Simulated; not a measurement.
The numbers below are computed, except where a source is named.
Ac3+, configuration [Rn]. Code: a radial shooting solver on a logarithmic mesh with Libxc functionals. Model: scalar-relativistic Kohn-Sham, r2SCAN, spin-polarised, spherical densities, finite nucleus; meta-GGA in the generalised Kohn-Sham scheme; Fermi nuclear charge, rms radius 5.6697 fm. Some entries of the table are withheld. Estimate them.

orbital  occ.  eigenvalue (hartree)  r(max) (bohr)  <r> (bohr)
1s          2             -3937.165       0.008616     0.01433
2s          2             -728.8041        0.05078     0.06020
2p          6             -612.3554        0.04302     0.05562
3s          2             -182.8688         0.1434      0.1552
3p          6             -150.1304         0.1454      0.1587
3d         10             -120.1309            (1)         (2)
4s          2             -46.35095         0.3203      0.3376
4p          6             -35.60135         0.3406      0.3621
4d         10             -24.20643         0.3444      0.3772
4f         14             -11.96840         0.3027         (3)
5s          2             -10.60795         0.6750      0.7160
5p          6              -7.36875         0.7484      0.8052
5d         10              -3.80262         0.8556      0.9602
6s          2              -2.31509          1.467       1.599
6p          6              -1.53329          1.737       1.919
5f          0              -0.74066          1.234       1.668
7s          0              -0.68797          3.202       3.489

Answer. 
(1) 3d r(max) (bohr): 0.1188
(2) 3d <r> (bohr): 0.1443
(3) 4f <r> (bohr): 0.3788

Run time: the calculation behind this took 0.24 s of wall time on one thread (processor not recorded).
